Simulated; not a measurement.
Two structures of CH$_{7}$AlN$_{2}$O, singlet, reached by relaxing down either side of one saddle point (PBE0-D4/def2-TZVP). Energies are electronic, without zero-point energy. Basis: def2-TZVPP and def2-QZVPP; cores frozen in the correlated methods. Extrapolation: Hartree–Fock as exp(−7.88 √X), correlation as X^−2.97. First:

```
12
angstrom
Al -0.5189 0.8655 0.2245
N 0.8067 -0.2461 0.5987
C 1.1664 -1.4660 -0.0899
N -1.6034 0.5684 -1.1340
H -1.5554 -0.2057 -1.7732
O -0.8128 2.2621 1.1450
H 1.4219 -0.0585 1.3748
H 1.1118 -2.3490 0.5592
H 2.1771 -1.4288 -0.5158
H 0.4805 -1.6447 -0.9220
H -2.3694 1.1748 -1.3744
H -0.3045 2.5278 1.9070
```

Second:

| atom | x (Å) | y (Å) | z (Å) |
| --- | --- | --- | --- |
| Al1 | -0.9489 | 1.0326 | 0.1174 |
| N2 | 0.6896 | -0.0102 | -0.3723 |
| C3 | 0.8692 | -1.3649 | 0.1641 |
| N4 | -1.5713 | 0.9303 | -1.4490 |
| H5 | 0.3225 | -0.0276 | -1.3371 |
| O6 | -0.9529 | 1.4514 | 1.7647 |
| H7 | 1.5687 | 0.4952 | -0.3760 |
| H8 | 1.1192 | -1.3159 | 1.2244 |
| H9 | 1.6545 | -1.9115 | -0.3619 |
| H10 | -0.0691 | -1.9086 | 0.0537 |
| H11 | -2.4362 | 1.2922 | -1.8217 |
| H12 | -0.2454 | 1.3372 | 2.3936 |

Q: Which bonds change from the first to the second?

A: CH₇AlN₂O ([CH3][NH][Al]([NH2])[OH]) → AlNH₂O ([NH][Al][OH]) + CH₅N ([CH3][NH2]) (still joined by a long Al–N bond); bonds formed: N2–H5; bonds broken: N4–H5; bonds weakened to dative contacts: Al1–N2.

Q: Give the saddle point's structure and its height above each. (To be estimated.)

A: Computed: 2.515 eV above the first and 0.274 eV above the second (CCSD(T) at an estimated basis limit (MP2 extrapolated from triple and quadruple zeta, plus CCSD(T) − MP2 in triple zeta)).
Al1  (-0.847, 1.045, 0.256)
N2  (0.683, -0.007, -0.307)
C3  (0.885, -1.395, 0.094)
N4  (-1.372, 0.831, -1.346)
H5  (-0.076, 0.150, -1.230)
O6  (-1.051, 1.633, 1.828)
H7  (1.566, 0.461, -0.466)
H8  (1.302, -1.477, 1.102)
H9  (1.549, -1.921, -0.597)
H10  (-0.079, -1.909, 0.083)
H11  (-2.131, 1.060, -1.962)
H12  (-0.429, 1.527, 2.544)
(Å)

No T1 diagnostic of these runs exceeds 0.017.

Labels in which every atom is bracketed show which atoms are joined, not bond orders.

For scale, one of the runs: CCSD(T)/def2-TZVPP, 264 basis functions, launched by `dft run in.yaml --threads 8 --pin off --events-out ev --progress --plain --max-ram 19148MiB`. Hardware: 8 CPU threads of an Intel Xeon 6975P-C, shared host. Wall time 24 s; peak host memory 7.1 GiB.
